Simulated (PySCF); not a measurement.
**Why did this PySCF run fail?**

```python
from pyscf import gto, scf

mol = gto.M(
    atom='B 0 0 0; Pb 0 0 1.989',
    basis='def2-svpd',
    ecp={'Pb': 'def2-svpd'},
    charge=0,
    spin=4,
    verbose=4,
)
mf = scf.UHF(mol)
mf.kernel()
mf.mulliken_pop()
mf.dip_moment()
print('orbital energies (hartree):', [e[max(0, n-3):n+3].round(4) for e, n in zip(mf.mo_energy, mol.nelec)])
```

```bash
$ OMP_NUM_THREADS=1 python input.py
```

The log, shortened:

```
Traceback (most recent call last):
  File "input.py", line 3, in <module>
    mol = gto.M(
          ^^^^^^
  File "pyscf/gto/mole.py", line 119, in M
    mol.build(*args, **kwargs)
  File "pyscf/gto/mole.py", line 2604, in build
    self.nelec
  File "pyscf/gto/mole.py", line 2392, in nelec
    raise RuntimeError('Electron number %d and spin %d are not consistent\n'
RuntimeError: Electron number 27 and spin 4 are not consistent
Note mol.spin = 2S = Nalpha - Nbeta, not 2S+1
```

Which setting is at fault, why, and what does a mended input give?

The spin (2S) (4): the number of electrons and the number of unpaired electrons must both be even or both be odd. With this edit
```diff
-     spin=4,
+     spin=3,
```
the run finishes: E(SCF) = -216.361883 Eh, 14 cycles, ⟨S²⟩ = 3.756, μz(SCF) = 1.14 D.

The bond length is a typed value, not an optimised one. No search for the lowest solution was made.
